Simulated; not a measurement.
Coupled-cluster diagnostics for Fe(PH3)2(CO)3 (C3H6FeO3P2).

Geometry of the singlet (r2SCAN-D4/def2-SVP):

```xyz
15

Fe   -0.0018   -0.0030   -0.0007
P    -0.9009    1.7305   -0.9520
H    -1.8353    1.5479   -2.0094
H    -0.0683    2.6882   -1.5955
H    -1.6697    2.6390   -0.1723
P     0.9014   -1.7290    0.9595
H     2.2978   -1.9613    0.8154
H     0.4538   -3.0368    0.6218
H     0.8305   -1.8619    2.3743
C     0.5652   -0.5752   -1.5735
O     0.9390   -0.9508   -2.6078
C    -1.5905   -0.4999    0.5934
O    -2.6362   -0.8243    0.9830
C     1.0199    1.0658    0.9665
O     1.6952    1.7706    1.5975
```

Correlated methods freeze 21 core orbitals; core or outer-core shells of Fe are correlated, in sets that lack core-valence functions.

**Question.** Estimate the CCSD(T) correlation energy, the shares of MP2 and (T), T1 and the reference's ⟨S²⟩ for: charge 0, singlet, own geometry in def2-SVP; and the rough time on 4 threads of Arm Neoverse N1 on a shared host.

**Answer.** 
| state | basis | correlation (eV) | MP2 share (%) | (T) share (%) | T1 | ⟨S²⟩ (pure) | wall time | remarks |
| --- | --- | --- | --- | --- | --- | --- | --- | --- |
| charge 0, singlet, own geometry | def2-SVP | -51.533 | 101.5 | 5.1 | 0.044 | 0.00 (0.00) | 4.7 min | restricted SCF unstable |
Customary marks for T1 are 0.02 (closed shells), 0.045 (open shells) and about 0.05 (3d metals). T1 exceeds 0.02 in 1 of 1 rows and 0.045 in 0; the higher it lies, the less the single-reference result can be trusted.
